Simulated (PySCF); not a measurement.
Ranking problems on computed properties.

Species are written as SMILES; each is one conformer at its optimised geometry, gas phase, non-relativistic unless stated; the electronic structure was computed with PySCF and density fitting.

Dipoles, sizes and rotational constants follow the conformer. The torsions of the flexible species, by atom-mapped SMILES:
- `[CH3:1][N:2]([CH3:3])[P:4]([CH3:5])[CH3:6]`: C1–N2–P4–C5 -68°
- `[CH2:1]=[C:2]([O:3][CH3:4])[CH:5]([F:6])[F:7]`: C1–C2–O3–C4 0°, C1–C2–C5–F6 59°
- `[CH3:1][Si+:2]([CH3:3])[CH2:4][C:5]([CH3:6])([CH3:7])[CH3:8]`: C1–Si2–C4–C5 -90°, Si2–C4–C5–C6 -179°
- `[O:1]=[C:2]([OH:3])[C:4]#[C:5][CH2:6][Si@@H:7]1[CH2:8][C@@H:9]1[F:10]`: C5–C6–Si7–C8 -99°, H–O3–C2–O1 0°
- `[CH:1]#[C:2][C:3]#[C:4]/[CH:5]=[CH:6]\[O:7][CH:8]([F:9])[F:10]`: C5–C6–O7–C8 -3°, C6–O7–C8–F9 -165°
- `[CH:1]#[C:2][C@H:3]([c:4]1[cH:5][c:6]1=[O:7])[CH:8]([F:9])[F:10]`: C2–C3–C4–C5 -123°, C2–C3–C8–F9 69°
- `[O:1]=[C:2]([F:3])[c:4]1[cH:5][cH:6][cH:7][c:8]([F:9])[cH:10]1`: O1–C2–C4–C5 0°

Question: Rank by smallest rotational constant, highest first (GFN2-xTB).
A. `F[C@H]1C[Si@H]1CC#CC(O)=O`
B. `CN(C)P(C)C`
C. `C[P@H+]1C(F)=C1[SiH3]`
D. `C[Si+](C)CC(C)(C)C`
E. `C=C(OC)C(F)F`
F. `Cl[SiH2]Cl`

Answer: F (2.290 GHz), B (1.706 GHz), E (1.539 GHz), C (1.065 GHz), D (0.874 GHz), A (0.362 GHz).

By how much do the two ends of that ranking differ?

By 1.928 GHz, between `Cl[SiH2]Cl` and `O=C(O)C#CC[Si@@H]1C[C@@H]1F`.

Question: Rank by static isotropic polarisability, lowest first (CAM-B3LYP/def2-SVPD at GFN2-xTB geometries).
A. `CN(C)P(C)C`
B. `C#C[C@H](c1cc1=O)C(F)F`
C. `FC(F)O/C=C\C#CC#C`
D. `O=C(F)c1cccc(F)c1`

Answer: B (79.1 au), D (82.7 au), A (86.0 au), C (98.9 au).

By how much do the two ends of that ranking differ?

By 19.8 au, between `C#CC#C/C=C\OC(F)F` and `C#C[C@H](c1cc1=O)C(F)F`.

Question: Rank by dipole moment, lowest first (CAM-B3LYP/def2-SVPD at GFN2-xTB geometries).
A. `C#C[C@H](c1cc1=O)C(F)F`
B. `CP(N(C)C)C`
C. `O=C(F)c1cccc(F)c1`
D. `C#CC#C/C=C\OC(F)F`

Answer: B (0.77 D), D (2.45 D), C (3.32 D), A (4.08 D).

Give the two extremes of that set in atomic units.

`CN(C)P(C)C`: 0.30 au; `C#C[C@H](c1cc1=O)C(F)F`: 1.60 au.

Question: Rank by lowest triplet excitation (Tamm–Dancoff), lowest first (TDA CAM-B3LYP/def2-SVPD at GFN2-xTB geometries).
A. `FC(F)[C@@H](c1cc1=O)C#C`
B. `[P@@H+]1(C(F)=C1[SiH3])C`
C. `C#CC#C/C=C\OC(F)F`
D. `FC(c1cccc(c1)F)=O`
E. `CN(C)P(C)C`

Answer: C (2.98 eV), D (3.72 eV), A (4.10 eV), E (4.54 eV), B (4.83 eV).

By how much do the two ends of that ranking differ?

By 1.85 eV, between `C[P@H+]1C(F)=C1[SiH3]` and `C#CC#C/C=C\OC(F)F`.

Question: Rank by HOMO–LUMO gap, highest first (CAM-B3LYP/def2-SVPD at GFN2-xTB geometries).
A. `O=C(F)c1cccc(F)c1`
B. `C(/OC(F)F)=C/C#CC#C`
C. `C[P@H+]1C(F)=C1[SiH3]`
D. `c1([C@@H](C#C)C(F)F)cc1=O`

Answer: C (10.00 eV), D (8.39 eV), A (7.95 eV), B (7.40 eV).

Give the two extremes of that set in kcal/mol.

`C#CC#C/C=C\OC(F)F`: 171 kcal/mol; `C[P@H+]1C(F)=C1[SiH3]`: 231 kcal/mol.

Question: Rank by lowest singlet excitation, lowest first (TDDFT CAM-B3LYP/def2-SVPD at GFN2-xTB geometries).
A. `[C@H](C#C)(C(F)F)c1cc1=O`
B. `CN(C)P(C)C`
C. `C[P@H+]1C(F)=C1[SiH3]`
D. `C(F)(F)O/C=C\C#CC#C`
E. `O=C(F)c1cccc(F)c1`

Answer: D (4.31 eV), A (4.52 eV), E (4.92 eV), B (5.55 eV), C (6.21 eV).

Timing: 9 timed runs behind this (inputs of 5 to 25 atoms) needed 3 s to 2.8 min of wall time each (median 55 s), on one thread of Arm Neoverse N1 (where recorded). Among them: TDDFT B3LYP/def2-SVPD (2 runs, 5 to 13 atoms), 3 to 50 s each; TDDFT CAM-B3LYP/def2-SVPD (5 runs, 13 to 18 atoms), 36 s to 2.8 min each. The times give a sense of scale, and aren't a controlled comparison. Some hosts were shared, so the times are rough.
